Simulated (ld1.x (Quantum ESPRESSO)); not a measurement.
**Plane-wave convergence, PAW potential for Pu (Z = 94)**

plutonium, PAW, made with ld1.x (Quantum ESPRESSO) 7.5 (PBE, scalar-relativistic). Core [Xe] 4f14 5d10, reference 5f6 6s2 6p6 6d0 7s2 7p0. Waves: 6s (bound): rcut 1.80, rcutus 2.05 bohr; 7s (bound): rcut 1.80, rcutus 2.05 bohr; 6p (bound): rcut 2.70, rcutus 3.35 bohr; 7p (bound, empty): rcut 2.70, rcutus 3.35 bohr; 6d (bound, empty): rcut 3.30, rcutus 4.30 bohr; 6d channel at 0.35 Ry: rcut 3.30, rcutus 4.30 bohr; 5f (bound): rcut 1.65, rcutus 1.75 bohr; 5f channel at 0.15 Ry: rcut 1.65, rcutus 1.75 bohr. Local part: all-electron potential smoothed inside 4.25 bohr (lloc = -1). Core correction: Bessel-smoothed model core, default radius (core density twice the valence density). Augmentation charge: BESSEL, radius 1.60 bohr.

The pseudo-atom Hamiltonian at the reference potential is diagonalised in spherical Bessel functions j_l(qr) that vanish at 20 bohr, with q² up to the cutoff. All-electron valence levels (Ry): 6s -3.6025, 7s -0.2831, 6p -1.6449, 7p -0.0707, 6d -0.0967, 5f -0.1449.

How do the lowest levels (Ry) of each channel move with the cutoff, and are there ghosts?

```csv
cutoff (Ry),s #1,s #2,p #1,p #2,p #3,d #1,d #2,f #1,Σ f·Δε (mRy)
8,-3.5495,-0.2700,-1.6447,-0.0526,0.0630,-0.0966,0.0539,0.0945,1570.9
12,-3.6002,-0.2811,-1.6449,-0.0699,0.0545,-0.0967,0.0539,0.0945,1445.9
21,-3.6023,-0.2829,-1.6449,-0.0705,0.0542,-0.0967,0.0539,0.0942,1435.9
30,-3.6025,-0.2830,-1.6449,-0.0706,0.0542,-0.0967,0.0539,-0.0571,527.5
45,-3.6025,-0.2830,-1.6449,-0.0706,0.0542,-0.0967,0.0539,-0.1436,8.4
55,-3.6025,-0.2830,-1.6449,-0.0706,0.0542,-0.0967,0.0539,-0.1438,6.9
80,-3.6025,-0.2830,-1.6449,-0.0706,0.0542,-0.0967,0.0539,-0.1448,0.8
100,-3.6025,-0.2830,-1.6449,-0.0706,0.0542,-0.0967,0.0539,-0.1449,0.3
400,-3.6025,-0.2830,-1.6449,-0.0706,0.0542,-0.0967,0.0539,-0.1450,0.0
```

Result: no extra level below or beside the all-electron valence levels (s, p, d, f tested); 10 mRy is reached at 45 Ry and 1 mRy at 80 Ry.

Test run stopped at test 4 of 7 (negative rho), 1 before it not solved.

The run behind this took 3.4 s of wall time on one thread (processor not recorded).
